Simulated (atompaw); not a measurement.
## Building the PAW (atompaw) potential for Ce (LDA (PW92), scalar-relativistic).

- Element: cerium (Ce)
- Generator: atompaw 4.2.0.5
- Type: PAW
- Functional: LDA (PW92)
- Relativity: scalar-relativistic
- Frozen core: [Kr] 4d10
- Valence charge: 12
- Reference configuration: 4f1 5s2 5p6 5d2 6s1 6p0
- Partial waves: 5s (bound); 6s (bound); 5p (bound); 6p (bound, empty); 5d (bound); 5d channel at 4.95 Ry; 4f (bound); 4f channel at 2.15 Ry
- Local potential: vpsmatchnc scheme with l = 4 at -0.5 Ry, radius 1.90 bohr
- Core correction: smooth core density matched at 2.60 bohr
- Augmentation charge: sinc compensation charge, radius 2.25 bohr; PAW radius 2.85 bohr; waves and projectors: bloechl

All-electron outer shells of the reference configuration (LDA (PW92), scalar-relativistic, ld1.x):

| shell | level (eV) | outermost node (bohr) | outermost maximum (bohr) |
| --- | --- | --- | --- |
| 4p | -209.03 | 0.33 | 0.62 |
| 4d | -108.84 | 0.31 | 0.66 |
| 5s | -39.17 | 0.75 | 1.37 |
| 5p | -21.85 | 0.81 | 1.55 |
| 4f | -4.05 | – | 0.71 |
| 6s | -3.37 | 1.82 | 3.77 |
| 5d | -2.25 | 0.92 | 2.23 |
| 6p | -1.14 | 2.18 | 5.15 |

Problem. Does the generator finish with these settings?

Solution. No. atompaw 4.2.0.5 stopped with "atompaw: The overlap operator has at least one negative eigenvalue!": the overlap operator built from these waves and projectors is not positive definite.

Cost: the atompaw run behind this lasted 26 s of wall time on one thread (processor not recorded).
